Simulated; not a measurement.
All-electron atom: Xe in [Xe].

Method: scalar-relativistic Kohn-Sham, PW91, spin-polarised, spherical densities, point nucleus; computed with a radial shooting solver on a logarithmic mesh with Libxc functionals.

Energy parts (hartree):
total: -7448.31781
kinetic: 7832.85107
electron-nucleus: -18026.80660
Hartree: 2933.24706
exchange-correlation: -187.60933

Orbitals (lengths in bohr, moments of r in powers of bohr):
[
 {"orbital": "1s", "occ.": "2", "eigenvalue (hartree)": "-1263.344", "<r>": "0.02666"},
 {"orbital": "2s", "occ.": "2", "eigenvalue (hartree)": "-196.6182", "<r>": "0.1146"},
 {"orbital": "2p", "occ.": "6", "eigenvalue (hartree)": "-176.4320", "<r>": "0.1003"},
 {"orbital": "3s", "occ.": "2", "eigenvalue (hartree)": "-40.21530", "<r>": "0.3064"},
 {"orbital": "3p", "occ.": "6", "eigenvalue (hartree)": "-33.69646", "<r>": "0.3044"},
 {"orbital": "3d", "occ.": "10", "eigenvalue (hartree)": "-24.02732", "<r>": "0.2809"},
 {"orbital": "4s", "occ.": "2", "eigenvalue (hartree)": "-7.25721", "<r>": "0.7166"},
 {"orbital": "4p", "occ.": "6", "eigenvalue (hartree)": "-5.19283", "<r>": "0.7648"},
 {"orbital": "4d", "occ.": "10", "eigenvalue (hartree)": "-2.18434", "<r>": "0.8769"},
 {"orbital": "5s", "occ.": "2", "eigenvalue (hartree)": "-0.72816", "<r>": "1.860"},
 {"orbital": "5p", "occ.": "6", "eigenvalue (hartree)": "-0.30438", "<r>": "2.312"}
]

The highest occupied level is 5p at -8.283 eV. Summed over all electrons, <r^2> = 60.96 bohr^2, which gives a Langevin (diamagnetic) susceptibility term of -48.3 x 10^-6 cm^3/mol.

Time and hardware: the run behind this took 0.29 s of wall time on one thread (processor not recorded).
